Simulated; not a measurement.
**Relaxing a trial structure of CH4BeGeSi**

The starting geometry of this gas-phase singlet was optimised with GFN2-xTB.

```xyz
8

C    -1.1474    0.1672    0.0480
Be   -1.4756    0.4736    1.6450
Ge   -2.7843   -0.3831   -0.9846
Si   -1.1105   -1.7489   -0.0972
H    -1.9609    0.5594    2.8273
H    -0.4285    0.6946   -0.5749
H     0.0688   -2.2224   -0.8303
H    -1.1464   -2.4113    1.2152
```

Task: Where would you expect an optimisation with B3LYP-D3(BJ)/def2-SVP to take it?

Result: A new bond forms, giving a structure given below by its coordinates. Contacts that close: Be2–Si4 (2.85 → 2.30 Å).

The energy falls by 0.29 eV over 19 steps:

| step | E − E(last) (eV) |
| --- | --- |
| 1 | 0.291 |
| 3 | 0.072 |
| 5 | 0.047 |
| 7 | 0.023 |
| 9 | 0.020 |
| 11 | 0.018 |
| 13 | 0.004 |
| 15 | 0.000 |
| 17 | 0.000 |
| 19 | 0.000 |

Final geometry (Å):

```csv
atom,x (Å),y (Å),z (Å)
C,-1.3561,0.1930,-0.1851
Be,-1.3904,-0.0960,1.5033
Ge,-2.7227,-0.4263,-1.3962
Si,-1.1264,-1.7050,-0.1245
H,-1.4186,0.2380,2.7929
H,-0.7975,1.1250,-0.3542
H,0.1893,-2.3607,-0.3820
H,-1.3623,-1.8388,1.3943
```

Frequencies at the end are all real (lowest 161 cm⁻¹). Run with an electronic-structure code, 36 s on 2 threads of Arm Neoverse V2 (shared host).
